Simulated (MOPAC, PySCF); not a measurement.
CH₃B₃, SMILES `BB1B=C1`, neutral singlet in the gas phase. 

Cartesian coordinates (Å):
```xyz
7

B     -1.3776    -0.1295     0.0316
B      0.1527     0.4625     0.2245
B      1.4513     1.2081     0.5111
C      1.6795     0.0263    -0.1053
H     -1.8946    -0.8072     0.8714
H     -2.0228     0.1169    -0.9456
H      2.0115    -0.8770    -0.5877
```
Charge 0, spin multiplicity 1.

All levels are single points at this geometry (PBE0-D3(BJ)/def2-TZVP); Pople sets use spherical d functions. Orbital energies aren't observables, and empty levels follow the basis.

```
level                           HOMO (eV)  LUMO (eV)  gap (eV)  dipole (D)  vertical IE, Delta-SCF (eV)
------------------------------  ---------  ---------  --------  ----------  ---------------------------
PBE-D3(BJ)/def2-TZVP in PySCF       -6.90      -4.24      2.66        0.91                        10.19
PBE0-D3(BJ)/def2-TZVP in PySCF      -8.08      -3.33      4.76        0.86                        10.30
B3LYP/3-21G in PySCF                -7.86      -3.33      4.53        0.84                            –
BP86/6-31G* in PySCF                -6.71      -4.00      2.71        0.92                            –
HF/STO-3G in PySCF                  -8.31       4.30     12.61        0.68                            –
AM1 in MOPAC                        -9.67      -0.76      8.91        1.61                            –
PM3 in MOPAC                       -11.55      -1.64      9.90        1.37                            –
PM6 in MOPAC                        -9.56      -1.63      7.94        1.15                            –
PM7 in MOPAC                        -9.88      -1.24      8.65        2.19                            –
```
